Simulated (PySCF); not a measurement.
## C7H13: g tensor and hyperfine couplings

C7H13 (doublet state).
Geometry (GFN2-xTB, Å), atoms numbered from 1 in this order:
```
atom  x, y, z in Å
C1    -2.186   -1.172    0.102
C2    -1.514   -0.137   -0.818
C3    -0.245    0.390   -0.239
C4    -0.315    1.609    0.610
C5     0.974   -0.373   -0.414
C6     1.995   -0.562    0.700
C7     2.347    0.275   -0.483
H8    -1.510   -2.004    0.287
H9    -2.444   -0.720    1.056
H10   -3.094   -1.556   -0.359
H11   -2.216    0.685   -0.982
H12   -1.318   -0.615   -1.781
H13   -0.705    2.456    0.038
H14    0.657    1.886    1.006
H15   -0.997    1.461    1.454
H16    0.848   -1.234   -1.062
H17    2.452   -1.535    0.799
H18    1.809   -0.069    1.641
H19    2.407    1.344   -0.356
H20    3.050   -0.118   -1.203
```

The hyperfine couplings belong to this conformer and change with its torsions.

Identity: `CC[C](C)C1CC1` [radical].

Level of theory: UKS B3LYP, pcH-1 on C H, non-relativistic, mean-field spin-orbit, GIAO (PySCF). Geometry: GFN2-xTB, one conformer, isolated molecule. A GFN2-xTB geometry isn't a minimum of the functional, and hyperfine couplings can be far from their values at a DFT geometry. Stability of the SCF solution: not tested.

```json
{
  "g1, g2, g3": "2.00219, 2.00283, 2.00290",
  "g_iso": "2.00264",
  "Form of g": "close to axial: the two nearest values differ by 10 % of g3 − g1",
  "⟨S²⟩": "0.7547 (exact 0.7500)",
  "α and β electrons": "28, 27",
  "HOMO–LUMO gap, α and β orbitals": "5.37, 7.15 eV",
  "Basis functions": "305"
}
```

Isotropic coupling and dipolar principal values T1 to T3, in MHz:

```tsv
atom	isotope	a_iso	T1	T2	T3	Mulliken spin population
C1	13C	72.8	-4.8	-4.7	9.6	0.04
C2	13C	-30.8	-1.7	-0.3	2.0	-0.07
C3	13C	89.2	-77.4	-76.8	154.1	0.93
C4	13C	-32.4	-1.8	-0.3	2.1	-0.08
C5	13C	-39.8	-3.3	-1.0	4.2	-0.10
C6	13C	49.5	-8.9	-8.8	17.7	0.08
C7	13C	44.5	-8.4	-8.2	16.6	0.08
H8	1H	-3.0	-4.6	-1.9	6.6	0.00
H9	1H	-3.7	-4.5	-1.8	6.3	0.00
H10	1H	10.9	-3.2	-1.7	4.8	0.01
H11	1H	22.1	-4.7	-3.9	8.5	0.01
H12	1H	37.0	-4.7	-4.0	8.7	0.02
H13	1H	88.3	-4.5	-4.1	8.6	0.04
H14	1H	2.8	-4.1	-3.6	7.7	0.00
H15	1H	100.5	-4.5	-3.6	8.1	0.04
H16	1H	2.5	-4.2	-3.0	7.2	0.00
H17	1H	6.4	-4.8	-1.4	6.2	0.00
H18	1H	-5.9	-5.6	-0.8	6.4	0.00
H19	1H	-5.0	-5.4	-0.8	6.2	0.00
H20	1H	4.0	-4.5	-1.5	6.0	0.00
```

The largest Mulliken spin populations are on C3 (+0.93), C5 (-0.10), C6 (+0.08) and C4 (-0.08). No atom but C3 exceeds +0.15. The positive populations add up to 1.26 and the negative ones to -0.26, together 2S = 1. The angles at C3 add up to 359.7°, so it is planar.

Axes: g3 points within 5° of the C5–H16 bond.

Under fast tumbling the dipolar parts average out, and these isotropic splittings remain: 3 × 1H (H13/H14/H15, I = 1/2, 4 lines) with 2.28 mT, 2 × 1H (H11/H12, I = 1/2, 3 lines) with 1.05 mT, 2 × 1H (H18/H19, I = 1/2, 3 lines) with 0.19 mT, 2 × 1H (H17/H20, I = 1/2, 3 lines) with 0.19 mT, 1 × 1H (H16, I = 1/2, 2 lines) with 0.09 mT and 3 × 1H (H8/H9/H10, I = 1/2, 4 lines) with 0.05 mT.

Class means assume fast exchange of nuclei equivalent by connectivity; if that motion is slow, each nucleus keeps its own coupling. The three 1H nuclei of mean +63.9 MHz run from 2.8 to 100.5 MHz in the frozen geometry. The three 1H nuclei of mean +1.4 MHz run from -3.7 to 10.9 MHz in the frozen geometry. The 1H value of +29.6 MHz is a mean of couplings from 22.1 to 37.0 MHz in this one geometry, not an average over conformers.

The 13C coupling of C3 (89.2 MHz) shows only in satellite lines or after enrichment, since that isotope makes up about 1.07 % of natural carbon.

Timing: the PySCF run behind this (20 atoms in its input) took 71 s (wall time) on one thread of Arm Neoverse V2, with a peak memory of 1 GiB. The host was shared, so the time is rough.
